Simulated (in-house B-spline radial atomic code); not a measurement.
Radial electron density of At VI (At5+), [Xe] 4f14 5d9 6s2 10f1. Level of theory: Dirac-Hartree-Fock, average of configuration, Fermi nucleus of rms radius 5.53912 fm; calculated with a radial B-spline atomic code at the basis-set limit.

Columns: r (bohr), 4πr²n(r) (electrons per bohr), bar.

```
  0.0004    3.915 #
0.000521    5.855 ##
0.000679    8.685 ##
0.000885    12.76 ###
 0.00115    18.44 #####
  0.0015     26.4 #######
 0.00196    37.18 ##########
 0.00255    50.85 ##############
 0.00333    67.72 ##################
 0.00433    86.32 ########################
 0.00565    104.9 #############################
 0.00736    119.6 #################################
  0.0096    126.6 ###################################
  0.0125      124 ##################################
  0.0163    115.6 ################################
  0.0212    111.9 ###############################
  0.0277    123.7 ##################################
  0.0361    147.6 ########################################
   0.047    161.3 ############################################
  0.0613    147.5 ########################################
  0.0799    128.7 ###################################
   0.104    139.5 ######################################
   0.136    152.9 ##########################################
   0.177    120.5 #################################
    0.23    89.18 ########################
     0.3    102.2 ############################
   0.391    95.71 ##########################
    0.51    54.69 ###############
   0.665    32.35 #########
   0.866    26.32 #######
    1.13    16.44 ####
    1.47    7.307 ##
    1.92    2.502 #
     2.5   0.5904 
    3.26   0.0813 
    4.24 0.003214 
    5.53  0.03051 
    7.21 0.005338 
    9.39   0.0235 
    12.2  0.04919 
      16 0.002866 
    20.8   0.1086 
    27.1 0.009943 
    35.3 2.999e-05 
      46 1.894e-09 
    59.4 2.469e-14
```

On this grid the curve has 7 maxima, near 0.0096, 0.047, 0.136, 0.3, 5.53, 12.2, 20.8 bohr.

The 10f5/2 radial function P(r) = rR(r), positive near the nucleus, with its small component Q(r) (sign convention: Q ≈ (P' + κP/r)/2c):

```tsv
r (bohr)	P	Q
0.0277	0.0004331	0.0003373
0.047	0.002333	0.001053
0.0799	0.0103	0.002554
0.136	0.03272	0.004144
0.23	0.0618	0.003469
0.391	0.04398	0.0001415
0.665	-0.05425	-0.002089
1.13	-0.1296	-0.001271
1.92	-0.007391	0.0008353
3.26	0.1427	0.0001488
5.53	-0.1743	-0.0002246
9.39	0.1517	-0.0002324
16	0.05614	0.0005123
27.1	0.09896	-6.334e-05
```

Timing: the run behind this took 4 s (wall time) on one thread (processor not recorded).
